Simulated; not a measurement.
```yaml
crystal:
  periodic: [false, false, false]
  atoms:
    - {symbol: Ti, position_ang: [0.037891, 0.004743, 0.439768]}
    - {symbol: N, position_ang: [0.201817, 0.023872, 2.331856]}
    - {symbol: C, position_ang: [0.302683, 0.035501, 3.490329]}
    - {symbol: S, position_ang: [0.436880, 0.049456, 5.016330]}
    - {symbol: N, position_ang: [1.662630, -0.093105, -0.370694]}
    - {symbol: C, position_ang: [2.592273, 0.838404, 0.089953]}
    - {symbol: C, position_ang: [2.156857, -0.975858, -1.319228]}
    - {symbol: H, position_ang: [3.440705, 0.368832, 0.546653]}
    - {symbol: H, position_ang: [2.152905, 1.474810, 0.826535]}
    - {symbol: H, position_ang: [2.956636, 1.464792, -0.700664]}
    - {symbol: H, position_ang: [1.398112, -1.656903, -1.620690]}
    - {symbol: H, position_ang: [2.502756, -0.461565, -2.194837]}
    - {symbol: H, position_ang: [2.988741, -1.542149, -0.947133]}
    - {symbol: N, position_ang: [-0.783111, 1.506162, -0.174955]}
    - {symbol: C, position_ang: [-1.980255, 1.811522, 0.471457]}
    - {symbol: C, position_ang: [-0.391764, 2.436079, -1.126400]}
    - {symbol: H, position_ang: [-1.932304, 2.750535, 0.986206]}
    - {symbol: H, position_ang: [-2.214226, 1.066732, 1.200407]}
    - {symbol: H, position_ang: [-2.803902, 1.860565, -0.213749]}
    - {symbol: H, position_ang: [0.525649, 2.141154, -1.575632]}
    - {symbol: H, position_ang: [-1.122032, 2.534690, -1.906089]}
    - {symbol: H, position_ang: [-0.260378, 3.413456, -0.703515]}
    - {symbol: N, position_ang: [-0.938552, -1.418944, -0.130819]}
    - {symbol: C, position_ang: [-0.526776, -2.642769, 0.395712]}
    - {symbol: C, position_ang: [-2.061320, -1.491738, -0.941305]}
    - {symbol: H, position_ang: [-1.287587, -3.099314, 0.997040]}
    - {symbol: H, position_ang: [0.329894, -2.513718, 1.020393]}
    - {symbol: H, position_ang: [-0.261294, -3.340619, -0.374145]}
    - {symbol: H, position_ang: [-2.318725, -0.525737, -1.303295]}
    - {symbol: H, position_ang: [-1.895249, -2.126586, -1.789973]}
    - {symbol: H, position_ang: [-2.908992, -1.892289, -0.419523]}
basis:
  gaussian: {orbitals: def2-SVP}
hamiltonian: {xc: {name: PBE0}, dispersion: d4}
```

```sh
$ dft run in.yaml --threads 2 --pin off --events-out ev --progress --plain --max-ram 31744MiB --backend cuda --devices 0, --max-vram 18GiB
```

Shortened log:

```
Functional definition: PBE0
3501 factors; their error is unknown
mean field evaluation 1: about -47397.3780 eV, gradient 1.1e2 eV
mean field evaluation 2: about -47250.1097 eV, gradient 3.1e2 eV
mean field evaluation 4: about -47415.2665 eV, gradient 6.4e1 eV
mean field evaluation 8: about -47423.9612 eV, gradient 3.8e-1 eV
mean field evaluation 16: about -47424.0472 eV, gradient 5.8e-3 eV
mean field -47424.04723557 eV, -1742.8015907336 hartree, gradient 4.9e-5 eV, S^2 0.000000; 0 other end points of the search recorded, 0 dependent functions left out
reference -47424.04727704 eV, -1742.8015922575 hartree; 63, 63 occupied and 230, 230 virtual orbitals, 3501 factors
Total energy: -47424.89177286 eV, -1742.8326269064 hartree
```

Run time 2 s (2 threads of AMD EPYC 7R13 on a shared host and a share (18 GiB) of an NVIDIA H100 80GB HBM3), peak host memory 0.99 GiB.
